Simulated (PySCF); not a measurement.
**15N chemical shifts**

Computed data (PySCF): coordinates at the GFN2-xTB level, NMR shieldings at PBE0/pcSseg-1/GIAO. Single conformer, non-relativistic, in vacuum, averaged over atoms made equivalent by symmetry, fast rotation or ring inversion.

Shieldings were converted by a linear fit to measured shifts: 15N (scatter 6.3 ppm rms vs CH3NO2, solution or neat liquid). Occasional misses reach two or three times the rms, and more in compound classes unlike the fitted ones.

**Question.** Give the 15N shifts of `FC(F)Oc1cnc[nH]1`, `CCN(C#P)CC`, `NCC([SiH3])([SiH3])C(F)(F)F`.

**Answer.** 
```json
{"compound": "[F:1][CH:2]([F:3])[O:4][c:5]1[cH:6][n:7][cH:8][nH:9]1", "environment": "N7: pyridine-type nitrogen of an azole", "δ (ppm)": "-116.9"}
{"compound": "[F:1][CH:2]([F:3])[O:4][c:5]1[cH:6][n:7][cH:8][nH:9]1", "environment": "N9: pyrrole-type ring nitrogen", "δ (ppm)": "-237.8"}
{"compound": "CCN(C#P)CC", "environment": "nitrogen bonded to 3 C", "δ (ppm)": "-293.2"}
{"compound": "NCC([SiH3])([SiH3])C(F)(F)F", "environment": "amine nitrogen", "δ (ppm)": "-342.0"}
```

**Question.** Order these by 15N shift, lowest first.
A. CCP1(=NC)C=C1
B. C=CN(C(C)C)[Si@H]([SiH3])Cl
C. CP1(=N)CC=CC1
D. N=P1(C2CC2)CC1

**Answer.** D (-402.8 ppm, nitrogen bonded to P, H), A (-371.5 ppm, nitrogen bonded to C, P), C (-347.2 ppm, nitrogen bonded to P, H), B (-306.3 ppm, enamine nitrogen).

Timing: 7 timed runs behind this (PBE0/pcSseg-1 NMR shielding; inputs of 13 to 23 atoms) took 22 s to 2 min of wall time each (median 49 s), on one thread of Arm Neoverse N1 or Arm Neoverse V1 (where recorded). Some hosts were shared, so the times are rough.
